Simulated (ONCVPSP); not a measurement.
## Es (Z = 99) ONCV: all-electron and pseudo phase curves

ONCVPSP 4.0.1 input, shortened (lines: element, Z, core and valence counts, functional; n l f; lmax; l rc ep ncon nbas qcut; lloc lpopt rc5 dvloc0; l nproj debl; icmod fcfact rcfact), PBEsol, scalar-relativistic:

```
  Es 99.00   14    4  -116133      upf
    1    0    2.00
    2    0    2.00
    2    1    6.00
    3    0    2.00
    3    1    6.00
    3    2   10.00
    4    0    2.00
    4    1    6.00
    4    2   10.00
    4    3   14.00
    5    0    2.00
    5    1    6.00
    5    2   10.00
    5    3   10.00
    6    0    2.00
    6    1    6.00
    6    2    1.00
    7    0    0.50
    2
    0    1.90    0.00    4    8    6.20
    1    2.25    0.00    4    9    7.00
    2    3.50    0.00    3    7    3.90
    4    5    1.60    3.00
    0    2    3.40
    1    1    0.70
    2    1    1.80
    1    0.30    0.00
```

The phase is arctan(r·R′/R) of the radial function R(r), unwrapped; energies in Ha, scanned from -4 to 5 Ha. A pole is an energy at which the radial function vanishes at the test radius. The pseudo phase is shifted by a multiple of π to meet the all-electron one at the reference energy, and phase errors are pseudo minus all-electron; the curves can meet again beyond the range given. Levels narrower than the energy grid can be missing from the lists of poles.

For each channel, where are the poles, and over which energies does the pseudopotential scatter like the atom?

| channel | radius (bohr) | reference energy (Ha) | poles, all-electron | poles, pseudo | unbroken range about the reference energy with phases within 0.05 rad | phase error 1 Ha above the reference energy (rad) |
| --- | --- | --- | --- | --- | --- | --- |
| s | 1.93 | -0.49 | -2.23 | -2.23, 3.56 | below 2.7 | -0.009 |
| p | 2.29 | -1.40 | -0.99, 4.31 | -1.00, 2.81 | below 0.1 | -0.011 |
| d | 3.56 | -0.41 | -0.24, 1.59, 4.55 | -0.23, 1.72, 3.98 | below 0.2 | +0.121 |

Note: no bound ghost flagged; GHOST(+) flagged for s at 109.7 eV.

Phases in the s channel:

| E (Ha) | all-electron | pseudo |
| --- | --- | --- |
| -3.98 | 1.122 | 1.120 |
| -3.74 | 1.019 | 1.018 |
| -3.50 | 0.817 | 0.815 |
| -3.26 | 0.308 | 0.306 |
| -3.02 | -0.661 | -0.662 |
| -2.78 | -1.213 | -1.213 |
| -2.54 | -1.433 | -1.433 |
| -2.30 | -1.546 | -1.546 |
| -2.06 | -1.618 | -1.619 |
| -1.82 | -1.672 | -1.673 |
| -1.58 | -1.717 | -1.718 |
| -1.34 | -1.759 | -1.760 |
| -1.10 | -1.802 | -1.802 |
| -0.86 | -1.847 | -1.848 |
| -0.62 | -1.901 | -1.901 |
| -0.38 | -1.966 | -1.966 |
| -0.14 | -2.052 | -2.052 |
| 0.10 | -2.172 | -2.173 |
| 0.34 | -2.351 | -2.355 |
| 0.58 | -2.628 | -2.640 |
| 0.82 | -3.032 | -3.060 |
| 1.06 | -3.486 | -3.529 |
| 1.30 | -3.845 | -3.891 |
| 1.54 | -4.081 | -4.124 |
| 1.78 | -4.233 | -4.274 |
| 2.02 | -4.336 | -4.377 |
| 2.26 | -4.409 | -4.451 |
| 2.50 | -4.463 | -4.509 |
| 2.74 | -4.506 | -4.557 |
| 2.98 | -4.540 | -4.599 |
| 3.22 | -4.567 | -4.641 |
| 3.46 | -4.591 | -4.688 |
| 3.70 | -4.612 | -4.753 |
| 3.94 | -4.629 | -4.890 |
| 4.18 | -4.645 | -5.693 |
| 4.42 | -4.660 | -7.411 |
| 4.66 | -4.673 | -7.625 |
| 4.90 | -4.685 | -7.699 |

Run time: the ONCVPSP run behind this took 4.2 s of wall time on one thread (processor not recorded).
